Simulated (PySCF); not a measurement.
Choosing a molecule for a target property.

All species are isolated and taken at one optimised geometry, non-relativistic unless stated; the electronic structure was computed with PySCF and density fitting.

The conformers computed, where there is a choice (atom-mapped SMILES and torsion angles):
- `[CH2:1]=[CH:2][O:3][SiH2:4][CH:5]([CH3:6])[CH3:7]`: C1–C2–O3–Si4 -179°, C2–O3–Si4–C5 180°, O3–Si4–C5–C6 -176°
- `[O:1]=[C:2]([O:3][CH2:4][C:5]([F:6])([F:7])[F:8])[SiH2:9][F:10]`: O1–C2–O3–C4 2°, C2–O3–C4–C5 104°, O3–C4–C5–F6 -54°, O1–C2–Si9–F10 122°
- `[CH3:1][CH2:2][CH2:3][P@@H:4](=[O:5])[CH2:6][CH:7]([CH3:8])[CH3:9]`: C1–C2–C3–P4 62°, C2–C3–P4–O5 45°, C3–P4–C6–C7 -170°, P4–C6–C7–C8 -60°
- `[CH2:1]=[P:2]1([n:3]2[cH:4][cH:5][cH:6][cH:7]2)[CH2:8][CH2:9][CH2:10]1`: C1–P2–N3–C4 -47°
- `[CH3:1][CH2:2][P@:3]([CH3:4])(=[O:5])[C:6]([CH3:7])([CH3:8])[CH3:9]`: C1–C2–P3–C4 72°, C2–P3–C6–C7 -174°
- `[CH3:1][C:2]([CH3:3])([CH3:4])[c:5]1[cH:6][cH:7][p:8][cH:9][n:10]1`: C1–C2–C5–C6 -60°
- `[CH3:1][c:2]1[cH:3][p:4][c:5]([CH3:6])[n:7]1[CH:8]1[CH2:9][CH2:10]1`: C5–N7–C8–C9 -131°

The conformers of `C=CCNC(=O)COC` aren't listed.

Task: Wanted: HOMO–LUMO gap between 6.5 eV and 7.3 eV (PBE0/pcSseg-1) and HOMO energy above -7.8 eV (PBE0/pcSseg-1), at GFN2-xTB geometries. Which candidate meets both?
A. `O=C(OCC(F)(F)F)[SiH2]F`
B. `C=P1(n2cccc2)CCC1`
C. `C=CO[SiH2]C(C)C`
D. `C1=CC(C)=C(S1(=O)=O)C#N`
E. `CCC[P@@H](=O)CC(C)C`
F. `C=CCNC(=O)COC`
G. `CC[P@](C)(=O)C(C)(C)C`

Result: F. Computed values:
```
                species  HOMO–LUMO gap  HOMO energy
C1=CC(C)=C(S1(=O)=O)C#N        4.81 eV     -8.05 eV
      C=P1(n2cccc2)CCC1        5.99 eV     -5.73 eV
 O=C(OCC(F)(F)F)[SiH2]F        6.94 eV     -8.46 eV
          C=CCNC(=O)COC        7.13 eV     -7.09 eV
        C=CO[SiH2]C(C)C        7.46 eV     -6.84 eV
  CC[P@](C)(=O)C(C)(C)C        8.28 eV     -7.27 eV
    CCC[P@@H](=O)CC(C)C        8.62 eV     -7.55 eV
```

Task: Wanted: smallest rotational constant between 0.62 GHz and 0.76 GHz (GFN2-xTB) and dipole moment below 4 D (PBE0/pcSseg-1), at GFN2-xTB geometries. Which candidate meets both?
A. `CC(c1ncpcc1)(C)C`
B. `CCC[P@@H](=O)CC(C)C`
C. `CC1=C(C#N)S(=O)(=O)C=C1`
D. `C=CO[SiH2]C(C)C`
E. `[P@@](CC)(=O)(C)C(C)(C)C`
F. `Cc1cpc(C)n1C1CC1`

Result: A. Computed values:
```
                 species  smallest rotational constant  dipole moment
     CCC[P@@H](=O)CC(C)C                     0.589 GHz         3.49 D
        CC(c1ncpcc1)(C)C                     0.655 GHz         1.93 D
        Cc1cpc(C)n1C1CC1                     0.706 GHz         4.30 D
 CC1=C(C#N)S(=O)(=O)C=C1                     0.816 GHz         7.54 D
         C=CO[SiH2]C(C)C                     0.894 GHz         0.79 D
[P@@](CC)(=O)(C)C(C)(C)C                     0.974 GHz         3.75 D
```

Cost: 9 timed runs behind this (PBE0/pcSseg-1 NMR shielding; inputs of 14 to 26 atoms) took 45 s to 3.5 min of wall time each (median 76 s), on one thread of various Arm Neoverse and Intel Xeon processors (where recorded). Some hosts were shared with other jobs.
